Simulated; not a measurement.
Computed with an electronic-structure code on PBE0-D4/def2-TZVP structures; ΔE is electronic, products minus reactants. CCSD(T)/CBS is the MP2 limit (def2-TZVPP, def2-QZVPP) plus CCSD(T) − MP2 in def2-TZVPP, frozen cores. DFT in def2-TZVPP. B3LYP here is the variant with VWN-RPA as its local correlation; programs differ in this. For Br, Se outer-core shells are correlated without core-valence functions, which leaves a few kJ/mol of doubt a bond. Scalar relativity is left out up to krypton. Each species was taken in one conformer, which may not be the lowest. Close contacts that the SMILES don't draw, and that count in the energies: Br···B 2.47 Å in `CBCBr`.

Reaction (ligand exchange at a B–C bond): `CBCBr` + `OC=[Se]` → `CBOC=[Se]` + `CBr`

`CBCBr`:

```xyz
10

C    -1.346   -0.267   -0.027
B     0.022    0.212    0.549
C     1.269    0.446   -0.364
Br    1.847   -1.390    0.088
H    -1.862   -0.974    0.626
H    -1.993    0.621   -0.075
H    -1.293   -0.683   -1.036
H     0.147    0.465    1.714
H     1.142    0.467   -1.444
H     2.067    1.103   -0.031
```

`OC=[Se]`:

Cartesian coordinates in Å:
```
O -0.580 -0.395 0.739
C 0.240 0.024 -0.215
Se 1.631 -0.882 -0.776
H -1.277 0.255 0.891
H -0.014 0.998 -0.639
```

`CBOC=[Se]`:

Z-matrix (Å, degrees):
```
C
B 1 1.550
H 1 1.094 2 109.8
H 1 1.097 2 108.2 3 115.0
H 1 1.090 2 115.4 3 -124.8
O 2 1.383 1 124.5 3 134.7
H 2 1.196 1 122.9 3 -41.4
C 6 1.323 2 130.6 1 22.5
Se 8 1.757 6 127.3 2 38.9
H 8 1.089 6 111.2 2 -144.9
```

`CBr`:

Z-matrix (Å, degrees):
```
C
Br 1 1.933
H 1 1.086 2 108.0
H 1 1.086 2 108.0 3 -120.0
H 1 1.086 2 108.0 3 120.0
```

```
             level  ΔE (kcal/mol)  difference from CCSD(T)/CBS
            PBE-D4          -23.4                          2.4
         r2SCAN-D4          -24.9                          0.9
           PBE0-D4          -24.4                          1.4
          B3LYP-D4          -27.0                         -1.2
           ωB97X-V          -26.4                         -0.6
           ωB97M-V          -25.8                          0.0
            B2PLYP          -26.8                         -1.0
               PBE          -23.3                          2.5
            r2SCAN          -24.9                          0.9
              PBE0          -24.2                          1.6
             B3LYP          -26.9                         -1.1
     HF/def2-TZVPP          -30.2                         -4.4
    MP2/def2-TZVPP          -25.5                          0.3
SCS-MP2/def2-TZVPP          -26.4                         -0.6
   CCSD/def2-TZVPP          -26.4                         -0.6
CCSD(T)/def2-TZVPP          -25.9                         -0.1
     HF/def2-QZVPP          -30.3                         -4.5
    MP2/def2-QZVPP          -25.5                          0.3
SCS-MP2/def2-QZVPP          -26.4                         -0.6
      HF/CBS(def2)          -30.3                         -4.5
     MP2/CBS(def2)          -25.4                          0.4
    CCSD/CBS(def2)          -26.3                         -0.5
       CCSD(T)/CBS          -25.8                            0
```

Largest T1 diagnostic among the species: 0.017.

In def2-TZVPP, CCSD(T) changes the Hartree–Fock value by +4.3 kcal/mol (the triples alone add +0.5 kcal/mol) and MP2 changes it by +4.7 kcal/mol. From PBE to PBE0 (25 % exact exchange), in def2-TZVPP and without D4, ΔE moves by −0.9 kcal/mol.

CCSD(T)/CBS has its own doubt, a few kJ/mol and more with outer-core shells, so smaller differences from it don't rank the levels.

Wall-clock times of runs on species here (5 to 10 atoms): PBE-D4/def2-TZVPP single point (4 runs), 1.4 to 2.8 s each on 2 to 4 threads; B3LYP-D4/def2-TZVPP single point (4 runs), 1.9 to 5.5 s each on 2 to 4 threads; B97M-V/def2-TZVPP single point (2 runs), 4.9 to 6 s each on 2 threads; wB97M-V/def2-TZVPP single point (4 runs), 6 to 11 s each on 2 to 4 threads; PBE0-D4/def2-TZVP relaxation (4 runs), 9 to 34 s each on 2 to 4 threads; CCSD(T)/def2-TZVPP single point (4 runs), 6 s to 2.2 min each on 2 to 4 threads. They ran on various Arm Neoverse and Intel Xeon processors (where recorded). Some hosts were shared with other jobs. The program was a development build.
